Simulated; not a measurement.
Someone proposes this structure and relaxes it. C2H7AlO (intended: SMILES CC[O][AlH2]), H5 moved onto Al4.

```xyz
11

C     -1.7760     1.1733    -0.2209
C     -0.6433     0.2033     0.0788
O      0.4326     0.4701    -0.7856
Al     1.8268    -0.7034    -0.4366
H      0.7535    -1.4177     0.4593
H     -2.6324     0.9718     0.4567
H     -1.4327     2.2183    -0.0664
H     -1.0254    -0.8324    -0.0724
H     -0.3408     0.3423     1.1422
H      2.9384    -0.3213     0.6441
H      1.8993    -2.1043    -1.1993
```
Charge 0, spin multiplicity 1.

Q: Does this structure survive relaxation with PBE0-D3(BJ)/def2-TZVP, restricted, and what comes out?

A: After 35 energy evaluations the energy has fallen by 125.1 kcal/mol and it rearranges. Against the start: No longer counted as bonds: C2–H9 (1.11 → 2.10 Å). Newly counted as bonds: C1–H9 (2.15 → 1.10 Å). The end point (Cs): minimum.

Final geometry:
```xyz
11

C     -1.6723     1.0895     0.2301
C     -0.6042     0.1261    -0.0915
O      0.5389     0.2464     0.3151
Al     1.9956    -1.0337    -0.1008
H      2.3679    -1.5337     1.3687
H     -2.0833     1.4854    -0.7046
H     -1.3082     1.8971     0.8618
H     -0.8469    -0.7414    -0.7263
H     -2.4934     0.5557     0.7200
H      3.0131    -0.0731    -0.8688
H      1.0927    -2.0182    -1.0037
```

Another start of this set ends 29.9 kcal/mol lower at this level (the intended structure, SMILES CC[O][AlH2]; C1). Bonds are judged by distance (1.2 times the sum of covalent radii, 1.32 for bridging hydrogen, 1.5 where pieces are held stiffly; atoms across a flat four-ring of two O, N, S or halogen bridges, and doubly bridged s-block atoms, are not joined).

The first relaxation and Hessian took roughly 8 core-minutes.
